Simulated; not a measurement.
An input meant for Cu(CO)I (CuCIO) (charge 0, singlet; with a point charge).

```yaml
crystal:
  periodic: [false, false, false]
  atoms:
    - {symbol: Cu, position_ang: [-0.006377, 0.005571, -0.599363]}
    - {symbol: C, position_ang: [0.004083, -0.003573, 1.230078]}
    - {symbol: O, position_ang: [0.290341, 0.007829, -2.989893]}
    - {symbol: I, position_ang: [-0.009659, 0.007829, -2.989893]}
basis:
  gaussian: {orbitals: def2-SVPD, nuclear_model: gaussian, point_charges: [{charge: -1.00, position_ang: [3.243, 0.546, 0.180]}]}
hamiltonian: {xc: {name: rPW86-PBE}}
```

```sh
$ dft run in.yaml --threads 4 --pin off --events-out ev --progress --plain --max-ram 3916MiB
```

It prints (some lines left out):

```
Functional definition: rPW86-PBE
1135 factors; their error is unknown
mean field evaluation 1: about -52189.9162 eV, gradient 1.5e2 eV
mean field evaluation 2: about -50253.0049 eV, gradient 5.4e2 eV
mean field evaluation 4: about -51404.6601 eV, gradient 6.3e2 eV
mean field evaluation 8: about -52279.4993 eV, gradient 1.1e1 eV
mean field evaluation 16: about -52281.3786 eV, gradient 6.1e-3 eV
mean field evaluation 32: about -52278.2294 eV, gradient 3.2e1 eV
mean field evaluation 64: about -52281.3690 eV, gradient 5.0e-1 eV
mean field evaluation 96: about -52279.8000 eV, gradient 1.7e1 eV
mean field evaluation 128: about -52280.5339 eV, gradient 9.8e0 eV
mean field evaluation 160: about -52273.2855 eV, gradient 3.3e1 eV
mean field evaluation 192: about -52276.4906 eV, gradient 2.0e1 eV
mean field evaluation 224: about -52280.4203 eV, gradient 9.7e0 eV
a density is far from that of the atoms, so the factors are made again for it
1380 factors; integrals over basis functions are off by at most 4.1e-4 eV
mean field -52281.39352332 eV, -1921.3057743807 hartree, gradient 8.1e-6 eV, S^2 0.000000; 0 other end points of the search recorded, 0 dependent functions left out
reference -52281.39361045 eV, -1921.3057775825 hartree; 34, 34 occupied and 78, 78 virtual orbitals, 1380 factors
Total energy: -52281.39361045 eV, -1921.3057775825 hartree
```

In this input one atom was put on top of another. The calculation finished and met its thresholds. The result belongs to that input, not to the species as meant.

In the def2 sets I takes a core potential; there is no spin–orbit coupling.

Cost: the calculation behind this (4 atoms in its input) took 20 s of wall time on 4 threads of AMD EPYC 7B13. The host was shared with other jobs. The program was a development build.
